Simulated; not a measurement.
Results of a calculation; reference values are marked as such.
Task: Coulomb parameter of the 5d shell of the platinum ion Pt3+ in the model configuration [Xe] 4f14 5d5.5 6p1.5, as a second difference U = [E(n + 0.5) + E(n - 0.5) - 2 E(n)] / (0.5)^2 with all orbitals relaxed. "Bare": the charge of the atom changes with n. "Screened": the 6p shell takes up the change at fixed total charge, which measures U(5d,5d) + U(6p,6p) - 2 U(5d,6p). Level of theory: scalar-relativistic Kohn-Sham, PBE, spin-unpolarised, spherical densities, finite nucleus; Fermi nuclear charge, rms radius 5.427 fm (a radial shooting solver on a logarithmic mesh with Libxc functionals). Estimate both.

Result: U(bare) = 13.691 eV, U(screened by 6p) = 2.363 eV, against the Slater integral F0(5d,5d) = 17.164 eV with frozen orbitals.

Timing: 5 timed runs behind this took 0.16 s of wall time each, on one thread (processor not recorded).
